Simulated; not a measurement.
VC6⁺, 7 atoms. Hardware: 4 threads of Arm Neoverse V2 on a shared host.

Correlated methods freeze 11 core orbitals; core or outer-core shells of V are correlated, in sets that lack core-valence functions.

(1) How many basis functions does each of these runs have, and roughly what does it cost? HSE06-D4/def2-TZVP, charge 1 singlet, energy, from earlier orbitals; PBE0-D4/def2-SVP, charge 1 singlet, energy, from earlier orbitals; BHLYP-D4/def2-TZVP, charge 1 singlet, energy, from earlier orbitals; r2SCANh-D4/def2-TZVP, charge 1 singlet, energy, from earlier orbitals; PBE0-D4/def2-TZVP, charge 1 singlet, energy, from earlier orbitals; CCSD(T)/def2-TZVP, charge 1 singlet, energy, from earlier orbitals; PBE-D4/def2-SVP, charge 1 singlet, relaxation, 11 steps; PBE-D4/def2-SVP, charge 1 singlet, energy with a search over starts; PBE-D4/def2-TZVP, charge 1 singlet, energy and forces, from earlier orbitals; r2SCAN-D4/def2-TZVP, charge 1 singlet, energy, from earlier orbitals; RPA@PBE/def2-TZVP, charge 1 singlet, energy, from earlier orbitals; PBE-D4/def2-SVP, charge 1 singlet, energy, from earlier orbitals.

Answers

(1) Other jobs shared the machine, so times can vary by a factor of up to 3. A dash marks memory too small to be measured apart from the calling script's.

```json
{"run": "PBE-D4/def2-SVP, charge 1 singlet, energy, from earlier orbitals", "functions": "115", "fitting or Cholesky vectors": "1330", "wall time": "1.2 s", "peak host memory (GiB)": "–"}
{"run": "PBE0-D4/def2-SVP, charge 1 singlet, energy, from earlier orbitals", "functions": "115", "fitting or Cholesky vectors": "1432", "wall time": "1.5 s", "peak host memory (GiB)": "–"}
{"run": "PBE-D4/def2-TZVP, charge 1 singlet, energy and forces, from earlier orbitals", "functions": "231", "fitting or Cholesky vectors": "1514", "wall time": "2.7 s", "peak host memory (GiB)": "–"}
{"run": "PBE-D4/def2-SVP, charge 1 singlet, energy with a search over starts", "functions": "115", "fitting or Cholesky vectors": "1330", "wall time": "2.8 s", "peak host memory (GiB)": "–"}
{"run": "PBE0-D4/def2-TZVP, charge 1 singlet, energy, from earlier orbitals", "functions": "231", "fitting or Cholesky vectors": "1587", "wall time": "3.4 s", "peak host memory (GiB)": "0.66"}
{"run": "HSE06-D4/def2-TZVP, charge 1 singlet, energy, from earlier orbitals", "functions": "231", "fitting or Cholesky vectors": "1587", "wall time": "3.4 s", "peak host memory (GiB)": "0.7"}
{"run": "r2SCAN-D4/def2-TZVP, charge 1 singlet, energy, from earlier orbitals", "functions": "231", "fitting or Cholesky vectors": "1514", "wall time": "4.3 s", "peak host memory (GiB)": "–"}
{"run": "r2SCANh-D4/def2-TZVP, charge 1 singlet, energy, from earlier orbitals", "functions": "231", "fitting or Cholesky vectors": "1523", "wall time": "5.5 s", "peak host memory (GiB)": "0.69"}
{"run": "BHLYP-D4/def2-TZVP, charge 1 singlet, energy, from earlier orbitals", "functions": "231", "fitting or Cholesky vectors": "1862", "wall time": "11 s", "peak host memory (GiB)": "1"}
{"run": "PBE-D4/def2-SVP, charge 1 singlet, relaxation, 11 steps", "functions": "115", "fitting or Cholesky vectors": "1330", "wall time": "11 s", "peak host memory (GiB)": "–"}
{"run": "RPA@PBE/def2-TZVP, charge 1 singlet, energy, from earlier orbitals", "functions": "231", "fitting or Cholesky vectors": "1586", "wall time": "13 s", "peak host memory (GiB)": "0.78"}
{"run": "CCSD(T)/def2-TZVP, charge 1 singlet, energy, from earlier orbitals", "functions": "231", "fitting or Cholesky vectors": "1586", "wall time": "7 min", "peak host memory (GiB)": "2.5"}
```
